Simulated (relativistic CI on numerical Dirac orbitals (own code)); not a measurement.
Inner-shell lines of Ir⁴⁴⁺

These numbers are calculated, not measured: Dirac-Coulomb-Breit CI, orbitals from a KLI potential per configuration, model QED, valence Slater integrals scaled by 0.85 (own radial code, finite nucleus).

CI space (outside the closed core 1s2 2s2 3s2 3p6 3d10): 2p6 4s2 4p3, 2p5 4s2 4p3 4d, 2p5 4s2 4p3 5s, 2p5 4s2 4p3 5d, 2p6 4s 4p4, 2p5 4s 4p4 5s. Levels of other configurations are missing.

The table holds the strongest lines. The upper levels have an inner-shell vacancy. Auger decay, open to those above the ionisation limit, is not computed, and radiative decays to configurations outside the model are missing too. Absolute energies can be off by a few tenths of a per cent, and at this charge the scaling can make term splittings too narrow, so close lines can change order. LS names give the leading component, which can be well under half, for lower levels too. Brackets number the levels in order of energy.

| λ (Å) | Upper | Lower | A (s⁻¹) | gA (s⁻¹) |
| --- | --- | --- | --- | --- |
| 1.09474 | 2p5 4s2 4p3 4d 4P_5/2 [88] | 2p6 4s2 4p3 4S°_3/2 [2] | 5.76e+14 | 3.46e+15 |
| 1.09471 | 2p5 4s2 4p3 4d 2D_5/2 [33] | 2p6 4s2 4p3 2P°_3/2 [1] | 5.03e+14 | 3.02e+15 |
| 1.0947 | 2p5 4s2 4p3 4d 2F_7/2 [95] | 2p6 4s2 4p3 2D°_5/2 [3] | 4.25e+14 | 3.40e+15 |
| 1.09441 | 2p5 4s2 4p3 4d 2D_5/2 [139] | 2p6 4s2 4p3 2P°_3/2 [7] | 6.50e+14 | 3.90e+15 |
| 1.09434 | 2p5 4s2 4p3 4d 2F_5/2 [100] | 2p6 4s2 4p3 2D°_5/2 [3] | 1.75e+14 | 1.05e+15 |
| 1.09434 | 2p5 4s2 4p3 4d 2D_3/2 [109] | 2p6 4s2 4p3 2P°_1/2 [4] | 3.15e+14 | 1.26e+15 |
| 1.09413 | 2p5 4s2 4p3 4d 2D_3/2 [36] | 2p6 4s2 4p3 2P°_3/2 [1] | 2.47e+14 | 9.87e+14 |
| 1.09397 | 2p5 4s2 4p3 4d 2P_3/2 [38] | 2p6 4s2 4p3 2P°_3/2 [1] | 3.00e+14 | 1.20e+15 |
| 1.09382 | 2p5 4s2 4p3 4d 4P_1/2 [39] | 2p6 4s2 4p3 2P°_3/2 [1] | 5.10e+14 | 1.02e+15 |
| 1.09335 | 2p5 4s2 4p3 4d 2D_5/2 [112] | 2p6 4s2 4p3 2D°_5/2 [3] | 2.59e+14 | 1.55e+15 |
| 1.09333 | 2p5 4s2 4p3 4d 2P_3/2 [113] | 2p6 4s2 4p3 2D°_5/2 [3] | 2.75e+14 | 1.10e+15 |
| 1.02098 | 2p5 4s2 4p3 5d 2P_3/2 [193] | 2p6 4s2 4p3 2P°_3/2 [1] | 2.78e+14 | 1.11e+15 |
| 1.02072 | 2p5 4s2 4p3 5d 2D_5/2 [283] | 2p6 4s2 4p3 2D°_5/2 [3] | 2.28e+14 | 1.37e+15 |
| 1.02067 | 2p5 4s2 4p3 5d 2P_3/2 [284] | 2p6 4s2 4p3 2D°_5/2 [3] | 2.83e+14 | 1.13e+15 |
| 0.960436 | 2p5 4s2 4p3 4d 2D_3/2 [362] | 2p6 4s2 4p3 2P°_3/2 [1] | 3.50e+14 | 1.40e+15 |
| 0.960404 | 2p5 4s2 4p3 4d 2D_3/2 [383] | 2p6 4s2 4p3 2P°_1/2 [4] | 2.94e+14 | 1.18e+15 |
| 0.960344 | 2p5 4s2 4p3 4d 2D_5/2 [363] | 2p6 4s2 4p3 2P°_3/2 [1] | 4.14e+14 | 2.49e+15 |
| 0.960342 | 2p5 4s2 4p3 4d 2D_3/2 [379] | 2p6 4s2 4p3 4S°_3/2 [2] | 3.76e+14 | 1.50e+15 |
| 0.960222 | 2p5 4s2 4p3 4d 2F_7/2 [382] | 2p6 4s2 4p3 2D°_5/2 [3] | 4.27e+14 | 3.42e+15 |
| 0.901828 | 2p5 4s2 4p3 5d 2D_5/2 [450] | 2p6 4s2 4p3 2P°_3/2 [1] | 1.90e+14 | 1.14e+15 |

Time and hardware: the calculation behind this took 1 s on one thread (processor not recorded).
